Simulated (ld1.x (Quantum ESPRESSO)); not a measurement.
## LDA (PZ) TM semilocal dataset for potassium (K), scalar-relativistic all-electron reference.

ld1.x (Quantum ESPRESSO) 7.5 was run on this input:

```
&input
   title='K', zed=19., rel=1, dft='PZ', iswitch=3,
   config='[Ar] 3d-2 4s0.5 4p0.5 4f-2',
   nld=4, rlderiv=4.00, eminld=-2.0, emaxld=5.0, deld=0.02
 /
 &inputp
   pseudotype=1, tm=.true., lloc=2,
   nlcc=.true., new_core_ps=.true., rcore=2.40,
   file_pseudopw='K.pp', file_wfcaegen='ae.wfc', file_wfcncgen='nc.wfc'
 /
4
4S  1  0   0.50   0.00  3.10  3.10  0.0
4P  2  1   0.50   0.00  3.70  3.70  0.0
4F  4  3  -2.00   0.20  3.50  3.50  0.0
3D  3  2  -2.00   0.10  3.15  3.15  0.0
 &test
   configts(1)='4s0.5 4p0.5'
 /
```

Command:

```bash
ld1.x < K.in > K.out
```

The program printed (shortened: banner, matrices, multipoles, cross overlaps and the repeated all-electron block are left out):

```
Program LD1 v.7.5
     --------------------------- All-electron run ----------------------------

     K
     scalar relativistic calculation

     atomic number is 19.00
     dft =PZ   lsd =0 sic =0 latt =0  beta=0.20 tr2=1.0E-14
     Exchange-correlation= PZ
                           (   1   1   0   0   0   0   0)
     mesh =1165 r(mesh) = 100.03909 a.u. xmin = -7.00 dx = 0.01250
     1 Ry =  13.60569312 eV, c = 137.03599908

     n l     nl                  e(Ry)          e(Ha)          e(eV)
     1 0     1S 1( 2.00)      -258.1512      -129.0756     -3512.3261
     2 0     2S 1( 2.00)       -25.9476       -12.9738      -353.0345
     2 1     2P 1( 6.00)       -20.6387       -10.3193      -280.8038
     3 0     3S 1( 2.00)        -2.6419        -1.3210       -35.9450
     3 1     3P 1( 6.00)        -1.4400        -0.7200       -19.5923
     4 0     4S 1( 0.50)        -0.2049        -0.1025        -2.7880
     4 1     4P 1( 0.50)        -0.0852        -0.0426        -1.1598

     final scf error:  9.7E-15 reached in  24 iterations

     Etot =   -1201.053380 Ry,    -600.526690 Ha,  -16341.163708 eV

     Ekin =    1207.445860 Ry,     603.722930 Ha,   16428.137837 eV
     Encl =   -2860.425518 Ry,   -1430.212759 Ha,  -38918.071797 eV
     Eh   =     515.447672 Ry,     257.723836 Ha,    7013.022849 eV
     Exc  =     -63.521394 Ry,     -31.760697 Ha,    -864.252598 eV

     normalization and overlap integrals

     s(1S/1S) =  1.000000  <r> =   0.0812  <r2> =    0.0089  r(max) =   0.0533
     s(2S/2S) =  1.000000  <r> =   0.3890  <r2> =    0.1795  r(max) =   0.3184
     s(2P/2P) =  1.000000  <r> =   0.3512  <r2> =    0.1530  r(max) =   0.2640
     s(3S/3S) =  1.000000  <r> =   1.2700  <r2> =    1.8713  r(max) =   1.0704
     s(3P/3P) =  1.000000  <r> =   1.4353  <r2> =    2.4544  r(max) =   1.1538
     s(4S/4S) =  1.000000  <r> =   4.8421  <r2> =   27.1748  r(max) =   3.9771
     s(4P/4P) =  1.000000  <r> =   6.8901  <r2> =   55.0665  r(max) =   5.7148

     ------------------------ End of All-electron run ------------------------

     --------------------- Generating NC pseudopotential ---------------------

      Generating local pot.: lloc=2, matching radius rcloc =   3.1500

      Computing core charge for nlcc:

       r > 2.41 : true rho core
      Core charge pseudized with two Bessel functions
      Integrated core pseudo-charge :   6.34

      Wfc   4S  rcut= 3.097  Using Troullier-Martins method

      Wfc   4P  rcut= 3.690  Using Troullier-Martins method

      Wfc   4F  rcut= 3.510  Using Troullier-Martins method

     ------------------- End of pseudopotential generation -------------------

     Computing logarithmic derivative in   4.00215
     Computing logarithmic derivative in   4.00215
     Computing the partial wave expansion
     R is outside the sphere for l=    0 j= 0.00
     R is outside the sphere for l=    1 j= 0.00
       no projector for channel:   2
     R is outside the sphere for l=    3 j= 0.00

     ---------------------- Testing the pseudopotential ----------------------

     K
     scalar relativistic calculation

     atomic number is 19.00   valence charge is  1.00
     dft =PZ   lsd =0 sic =0 latt =0  beta=0.20 tr2=1.0E-14
     mesh =1165 r(mesh) = 100.03909 xmin = -7.00 dx = 0.01250

     n l     nl             e AE (Ry)        e PS (Ry)    De AE-PS (Ry)
     1 0     4S   1( 0.50)       -0.20492       -0.20492       -0.00000
     2 1     4P   1( 0.50)       -0.08525       -0.08525        0.00000

     eps = 2.2E-16  iter =  4

     Etot =   -1201.053380 Ry,    -600.526690 Ha,  -16341.163708 eV
     Etotps =    -5.907848 Ry,      -2.953924 Ha,     -80.380369 eV

     Ekin =       0.113185 Ry,       0.056592 Ha,       1.539957 eV
     Encl =      -0.429251 Ry,      -0.214626 Ha,      -5.840264 eV
     Ehrt =       0.154742 Ry,       0.077371 Ha,       2.105378 eV
     Ecxc =      -5.838902 Ry,      -2.919451 Ha,     -79.442307 eV
     (Ecc =      -5.642157 Ry,      -2.821079 Ha,     -76.765457 eV)
     Epseu=       0.092378 Ry,       0.046189 Ha,       1.256867 eV

     ---------------------- End of pseudopotential test ----------------------
```

Generation and configuration tests took about 1.1 s on one core of a shared server CPU.
